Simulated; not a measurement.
Gas-phase electronic energies from the program, PBE0-D4/def2-TZVP geometries. CCSD(T)/CBS is the MP2 limit (def2-TZVPP, def2-QZVPP) plus CCSD(T) − MP2 in def2-TZVPP, frozen cores. DFT in def2-TZVPP. def2 core potentials past Kr. For In outer-core shells are correlated without core-valence functions, which leaves a few kJ/mol of doubt a bond. One conformer a species, not always the lowest.

Reaction (substitution at a C–In bond): `C=[CH][InH][F]` + `O[Si](O)(O)S` → `C=CS[Si](O)(O)O` + `[F][InH2]`

CCSD(T)/CBS gives +37.9 kJ/mol.

Q: Another level gave +19.5 kJ/mol. Which?
A. HF/def2-TZVPP
B. r2SCAN/def2-TZVPP
C. CCSD(T)/def2-TZVPP
D. PBE-D4/def2-TZVPP

A: D. PBE-D4 19.5, HF/def2-TZVPP 42.7, r2SCAN 26.0, CCSD(T)/def2-TZVPP 37.2 kJ/mol.

Largest T1 diagnostic among the species: 0.016.

From PBE to PBE0 (25 % exact exchange), in def2-TZVPP and without D4, ΔE moves by +3.1 kJ/mol. In def2-TZVPP, CCSD(T) changes the Hartree–Fock value by −5.4 kJ/mol (the triples alone add −3.0 kJ/mol) and MP2 changes it by −4.6 kJ/mol. The D4 term adds −10.1 kJ/mol with B3LYP and −5.7 kJ/mol with PBE0; it sums over pairs of atoms, weighted by their polarisabilities, and B3LYP, whose exchange is more repulsive, gets the larger term.

B3LYP here is the variant with VWN-RPA as its local correlation; programs differ in this.

CCSD(T)/CBS has its own doubt, a few kJ/mol and more with outer-core shells, so smaller differences from it don't rank the levels.

Wall times of runs on species here (4 to 13 atoms): PBE-D4/def2-TZVPP single point (4 runs), 0.9 to 4.8 s each on 2 to 4 threads, plus one NVIDIA H100 GPU for one of the runs; PBE0-D4/def2-TZVP vibrational analysis (3 runs), 18 s to 4.8 min each on 2 to 4 threads. The processor was AMD EPYC 7R13 (where recorded). Some hosts and some GPUs were shared, so the times are rough. The program was a development build.
